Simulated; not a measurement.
Basis-set extrapolation for CH$_{8}$O$_{2}$Si$_{2}$, SMILES `C[SiH](O)O[SiH3]` (PBE0-D4/def2-TZVP geometry, frozen core). Multiplicity 1, RHF reference.

```json
{"": "HF", "def2-TZVPP": "-770.395620", "def2-QZVPP": "-770.424368"}
{"": "MP2 correlation", "def2-TZVPP": "-0.900075", "def2-QZVPP": "-0.969449"}
{"": "CCSD(T) correlation", "def2-TZVPP": "-0.980820", "def2-QZVPP": "not run"}
```

Energies in hartree. Use E(X) = E(∞) + A·exp(−7.88·√X) for Hartree–Fock and E(X) = E(∞) + B·X^(−2.97) for correlation, with X = 3 and 4, and add CCSD(T) minus MP2 of the smaller set to the MP2 limit.

**Question.** What is the CCSD(T) energy at the basis-set limit?

**Answer.** HF limit: -770.424368 + (-0.028748) × 0.13774 = -770.42833. MP2 limit: -0.969449 + (-0.069374) × 0.74074 = -1.02084. Higher-order term: -0.980820 − (-0.900075) = -0.08075. Total: -771.52992 hartree, 403.0 kJ/mol below CCSD(T)/def2-TZVPP.

Wall times of runs on this molecule (13 atoms): PBE0-D4/def2-TZVPP single point, 2.2 s; PBE0-D4/def2-TZVP relaxation, 51 s. They ran on one NVIDIA H100 GPU, with 2 threads of AMD EPYC 7R13. The hosts and some GPUs were shared, and the program was a development build.
